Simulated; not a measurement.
System: GaO2H5, charge 0, singlet. GaO2H5 (SMILES O.[GaH2][OH]).
B3LYP-D3(BJ)/def2-TZVP minimum from the program:
```
Ga
O 1 1.8537
H 2 0.9609 1 114.57
H 1 1.5652 2 115.74 3 -11.91
H 1 1.5655 4 127.96 2 -158.55
O 1 2.1948 4 105.40 5 -114.72
H 6 0.9652 1 114.83 4 136.77
H 6 0.9800 7 107.38 1 -93.91
```
Charge 0, spin multiplicity 1.

Total energies in cc-pVDZ, 20 correlated electrons, 16 frozen orbitals. Radicals and triplets start from unrestricted determinants; spin-orbit coupling is neglected. Cores are frozen in correlated methods (noble-gas shells, and filled d and f shells in the p block). No relativity.

```json
[
 {"method": "HF", "program": "unnamed code", "energy (Eh)": "-2075.88931", "minus CCSDT(Q) (mEh)": "512.45"},
 {"method": "MP2", "program": "unnamed code", "energy (Eh)": "-2076.36290", "minus CCSDT(Q) (mEh)": "38.86"},
 {"method": "CCSD", "program": "unnamed code", "energy (Eh)": "-2076.39013", "minus CCSDT(Q) (mEh)": "11.63"},
 {"method": "CCSD(T)", "program": "unnamed code", "energy (Eh)": "-2076.39981", "minus CCSDT(Q) (mEh)": "1.95"},
 {"method": "CCSDT(Q)", "program": "unnamed code", "energy (Eh)": "-2076.40176", "minus CCSDT(Q) (mEh)": "0.00"}
]
```

Rough core times of the program's runs on a shared machine: CCSD(T) under 20 s, CCSDT(Q) 10 min.
